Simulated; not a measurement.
Total energies of (LiMe)3 ring (C3H9Li3) from the program at PBE0-D4/def2-TZVP, gas phase (1 Eh = 27.2114 eV = 2625.5 kJ/mol). The reference geometry is relaxed at PBE-D4/def2-SVP.

```tsv
state	geometry	energy (Eh)
charge 0 singlet	reference	-142.14763
charge 1 doublet	reference	-141.85095
free Li atom (doublet)	–	-7.46705
free C atom (triplet)	–	-37.80537
free H atom (doublet)	–	-0.50104
```

Work out the vertical ionisation energy to the doublet.

E(charge 1 doublet) − E(charge 0 singlet) = -141.85095 − (-142.14763) = 0.29668 Eh = 8.07 eV. For comparison, −ε of the highest occupied level is 6.27 eV at this level, 1.80 eV less.

What is the binding energy per atom against free atoms?

Atoms: 3 × (-7.46705) + 3 × (-37.80537) + 9 × (-0.50104) = -140.32662 Eh. Binding: -140.32662 − (-142.14763) = 1.82101 Eh = 49.55 eV, or 3.30 eV for each of 15 atoms (no zero-point energy, no counterpoise term).

Time and hardware: of two timed runs behind this (PBE0-D4/def2-TZVP single point; inputs of 15 atoms), the shorter took 2.9 s of wall time and the longer 4.2 s, on 4 threads of Arm Neoverse V1. The hosts were shared, and the program was a development build.
